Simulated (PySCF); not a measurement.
Al(H)(Cl)2(OH2) (AlCl2H3O), SMILES O.[Cl][AlH][Cl] (of its parts, which are bonded in the computed structure), neutral, multiplicity 1. Atoms are numbered in the order given.

```xyz
7

Al    -0.7013    -0.0783     0.0000
H     -2.2517    -0.3282     0.0000
Cl     0.2369     0.5818     1.8048
Cl     0.2369     0.5818    -1.8048
O      0.2162    -1.8372     0.0000
H      0.7925    -1.8693     0.7815
H      0.7925    -1.8693    -0.7815
```

Coordinates come from a PBE0-D3(BJ)/def2-SVP optimisation.

All values below come from PySCF with PBE/def2-TZVP.

Atomic charges (e):

```json
[
 {"atom": "Al1", "Löwdin": "-0.80", "meta-Löwdin": "___"},
 {"atom": "H2", "Löwdin": "-0.11", "meta-Löwdin": "-0.15"},
 {"atom": "Cl3", "Löwdin": "0.23", "meta-Löwdin": "___"},
 {"atom": "Cl4", "Löwdin": "0.23", "meta-Löwdin": "___"},
 {"atom": "O5", "Löwdin": "0.05", "meta-Löwdin": "-0.54"},
 {"atom": "H6", "Löwdin": "0.20", "meta-Löwdin": "___"},
 {"atom": "H7", "Löwdin": "0.20", "meta-Löwdin": "___"}
]
```

Some entries are withheld; supply them. (The exact figures need the calculation; the answer reports its results.)


- Al1, meta-Löwdin: 0.67
- Cl3, meta-Löwdin: -0.37
- Cl4, meta-Löwdin: -0.37
- H6, meta-Löwdin: 0.38
- H7, meta-Löwdin: 0.38
